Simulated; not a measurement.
Reactions of BFH2 (`BF`).

Gas-phase electronic energies from the program, PBE0-D4/def2-TZVP geometries. CBS: MP2 limit from def2 TZ/QZ plus the TZ coupled-cluster correction, frozen cores. Small cases extrapolate CCSD(T) itself. DFT in def2-TZVPP. B3LYP here is the variant with VWN-RPA as its local correlation; programs differ in this. No spin–orbit coupling; open shells (•) take unrestricted orbitals. Spin–orbit coupling would lower the free atoms: a little for B, F. def2 core potentials past Kr. Bonds to Te are less sure, by a few kJ/mol each and by 10 to 20 or more in all where they break to atoms, as the def2 sets lack core-valence functions. One conformer a species, not always the lowest.

| reaction | CCSD(T)/CBS(def2) (eV) |
| --- | --- |
| `BF` + `CB(C)C[SiH3]` → `BCB(C)C` + `F[SiH3]` | 0.08 |
| `BF` + `[OH][Al]([OH])[F]` → `B[O][Al]([OH])[F]` + H–F | 0.02 |
| `BF` + `N[SiH2][TeH]` → `B[Te][SiH2]N` + H–F | ? |
| `BF` → B• + F• + 2 H• | ? |
| `BF` + `N#CO` → `BOC#N` + H–F | 0.14 |
| `BF` + acetic acid → `BOC(C)=O` + H–F | 0.32 |
| `BF` → `[BH2]`• + F• | 7.54 |
| `BF` + H₂ → BH₃ + H–F | 1.32 |
| `BF` + `O[SiH](O)F` → `BO[SiH](O)F` + H–F | ? |

Problem. Fill in the missing values. (Best estimate.)

Solution. The calculation gave: `BF` + `N[SiH2][TeH]` → `B[Te][SiH2]N` + H–F: +0.67 eV; `BF` → B• + F• + 2 H•: +14.88 eV; `BF` + `O[SiH](O)F` → `BO[SiH](O)F` + H–F: +0.10 eV.

Largest T1 diagnostic: 0.016, for `BOC#N`.

Extrapolated directly: `BF` → B• + F• + 2 H•; `BF` → `[BH2]`• + F•; `BF` + H₂ → BH₃ + H–F.

Wall-clock times of runs on species here (2 to 16 atoms): PBE0-D4/def2-TZVPP single point (18 runs), 0.05 to 4.3 s each; PBE0-D4/def2-TZVP vibrational analysis (17 runs), 0.15 s to 4.9 min each. They ran on 2 to 4 threads of various AMD EPYC and Arm Neoverse processors (where recorded). Some hosts were shared, so the times are rough. The program was a development build.
